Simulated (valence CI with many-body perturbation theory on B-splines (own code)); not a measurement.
# Rf70+: E2, M1, M2 decay

Level of theory: valence CI with perturbative core correlation (CI+MBPT): six valence electrons over a frozen Dirac-Fock core [Ar] 3d10, radial functions for each j: 9 s, 9 p, 8 d, 6 f, 3 g, 1 h, with the one-electron correlation potential Σ1 (screened to all orders), the two-electron term Σ2, the three-electron term Σ3, Breit, model QED; selected single and double excitations, second order for the rest, scaled by the run's own slope (own B-spline code, finite nucleus).

The last digits are not significant, and no measured levels were compared; by estimate large intervals hold to a few tenths of a per cent, small ones and those within an open d or f shell to about a per cent. Among the levels kept, up to 680 cm⁻¹ of a level comes from second order outside the variational space, and about a tenth of that is noise between levels of different J, which matters for small intervals.

Lines 1 to 16 of 16 in falling wavelength, among levels below 66.977 Ry, chosen from the decays that carry over 1 % of a level's rate. Wavelengths and rates use the calculated energies. Electric multipoles are in the length gauge with retardation, E1 and E2 with the static RPA response of the core. M1 uses the relativistic operator with retardation. Weak lines are less certain than strong ones. Lines between different terms over intervals too small for the method are left out, as are lines whose strength nearly cancels. The highest levels of a list are the least certain.

Levels are named by their leading jj configuration (3d3/2^4 stands for four electrons in 3d with j = 3/2), which in mixed levels can hold well under half, so a name can repeat and another be missing. Letters in brackets count levels of one name in rising energy.

```
λ vac (nm)                               Upper                           Lower  Type   A (s⁻¹)  Branch %
     248.3      (4s^2 4p1/2^2 4p3/2 4d3/2) J=0  (4s^2 4p1/2^2 4p3/2 4d3/2) J=2    E2  4.83e-02      31.2
     85.71          (4s^2 4p1/2^2 4p3/2^2) J=0      (4s^2 4p1/2^2 4p3/2^2) J=2    E2  1.12e+01     100.0
     11.07      (4s^2 4p1/2^2 4p3/2 4d5/2) J=4  (4s^2 4p1/2^2 4p3/2 4d3/2) J=3    M1  8.24e+06      98.2
     4.569      (4s^2 4p1/2^2 4p3/2 4d3/2) J=0      (4s^2 4p1/2^2 4p3/2^2) J=2    M2  1.06e-01      68.8
     3.219      (4s^2 4p1/2^2 4p3/2 4d5/2) J=4      (4s^2 4p1/2^2 4p3/2^2) J=2    M2  1.29e+05       1.5
     2.096            (4s^2 4p1/2 4p3/2^3) J=1      (4s^2 4p1/2^2 4p3/2^2) J=0    M1  5.94e+08      23.8
     2.089      (4s^2 4p1/2 4p3/2^2 4d3/2) J=0  (4s^2 4p1/2^2 4p3/2 4d3/2) J=1    M1  1.81e+09       2.0
     2.074            (4s^2 4p1/2 4p3/2^3) J=2      (4s^2 4p1/2^2 4p3/2^2) J=0    E2  9.09e+07       4.8
     2.072  (4s^2 4p1/2 4p3/2^2 4d3/2) J=2 [a]  (4s^2 4p1/2^2 4p3/2 4d3/2) J=2    M1  9.61e+08       3.7
     2.056      (4s^2 4p1/2 4p3/2^2 4d3/2) J=4  (4s^2 4p1/2^2 4p3/2 4d3/2) J=3    M1  3.03e+08      22.9
     2.056      (4s^2 4p1/2 4p3/2^2 4d3/2) J=4  (4s^2 4p1/2^2 4p3/2 4d3/2) J=3    E2  2.48e+08      18.8
     2.046            (4s^2 4p1/2 4p3/2^3) J=1      (4s^2 4p1/2^2 4p3/2^2) J=2    M1  1.57e+09      63.0
     2.046            (4s^2 4p1/2 4p3/2^3) J=1      (4s^2 4p1/2^2 4p3/2^2) J=2    E2  2.60e+08      10.4
     2.033      (4s^2 4p1/2 4p3/2^2 4d3/2) J=4  (4s^2 4p1/2^2 4p3/2 4d3/2) J=2    E2  1.08e+08       8.2
     2.025            (4s^2 4p1/2 4p3/2^3) J=2      (4s^2 4p1/2^2 4p3/2^2) J=2    M1  9.44e+08      49.6
     2.025            (4s^2 4p1/2 4p3/2^3) J=2      (4s^2 4p1/2^2 4p3/2^2) J=2    E2  3.58e+08      18.9
```

The run behind this took 9.8 min (wall time) on one thread of Intel Xeon at 2.3 GHz. The host was shared, so the time is rough.
